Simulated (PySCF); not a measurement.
## Finite-field polarisability of Ar(2+) (argon, charge +2)

[Ne] 3s2 3p4, high-spin 3P determinant. Calculation: PySCF 2.14, in ANO-RCC-VTZP (5s4p2d1f, 34 functions); the spin-free X2C one-electron Hamiltonian (Gaussian nucleus). Frozen: [Ne]. Energy changes in a uniform field (μhartree):

```tsv
axis	F (au)	HF	MP2	CCSD	CCSD(T)
x	0.0066	-101.019	-99.428	-98.884	-98.781
x	0.0132	-404.081	-397.720	-395.541	-395.127
y	0.0067	-98.855	-98.549	-98.337	-98.339
y	0.0134	-395.436	-394.216	-393.370	-393.377
```

By symmetry the remaining axis equals x.

(1) Derive α along x at CCSD(T) from the two fields.

(2) And the mean polarisability at each level?

The basis has no added diffuse functions, which lowers α.

Answers

(1) With ΔE = −αF²/2 − γF⁴/24, α = −(16 ΔE(F) − ΔE(2F))/(6F²) = 4.535 bohr³.

(2) The components xx, yy, zz at CCSD(T) are 4.535, 4.381, 4.535, the third axis being equal by symmetry to one of the two computed. Means: HF 4.560, MP2 4.507, CCSD 4.487, CCSD(T) 4.484 bohr³.
